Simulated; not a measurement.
Values are calculated unless marked as measured or tabulated.
Q: The californium ion Cf6+, 92 electrons, occupied as [Rn] 5f6 (the NIST ground configuration). Code: a radial shooting solver on a logarithmic mesh with Libxc functionals. Model: scalar-relativistic Kohn-Sham, PBE, spin-unpolarised, spherical densities, finite nucleus; Fermi nuclear charge, rms radius 5.84 fm (estimated from 0.836 A^(1/3) + 0.57 fm). Some entries of the table are withheld. Estimate them.

orbital,occ.,eigenvalue (eV),<r^2> (bohr^2)
1s,2,-135573.0,(1)
2s,2,-26055.62,0.003227
2p,6,-21155.84,(2)
3s,2,(3),0.02069
3p,6,-5435.728,0.02278
3d,10,-4381.739,0.01909
4s,2,-1853.250,0.09416
4p,6,(4),(5)
4d,10,-1014.916,0.1211
4f,14,-604.0892,0.1157
5s,2,-489.1188,0.3865
5p,6,-349.3172,0.4942
5d,10,-212.2499,0.6592
6s,2,-133.4410,1.692
6p,6,-96.1353,2.403
5f,6,-84.7792,1.199
6d,0,-60.6030,4.006
7s,0,-54.3684,6.794

A: 
(1) 1s <r^2> (bohr^2): 0.0002180
(2) 2p <r^2> (bohr^2): 0.002992
(3) 3s eigenvalue (eV): -6776.370
(4) 4p eigenvalue (eV): -1416.241
(5) 4p <r^2> (bohr^2): 0.1118

Timing: the run behind this took 0.14 s of wall time on one thread (processor not recorded).
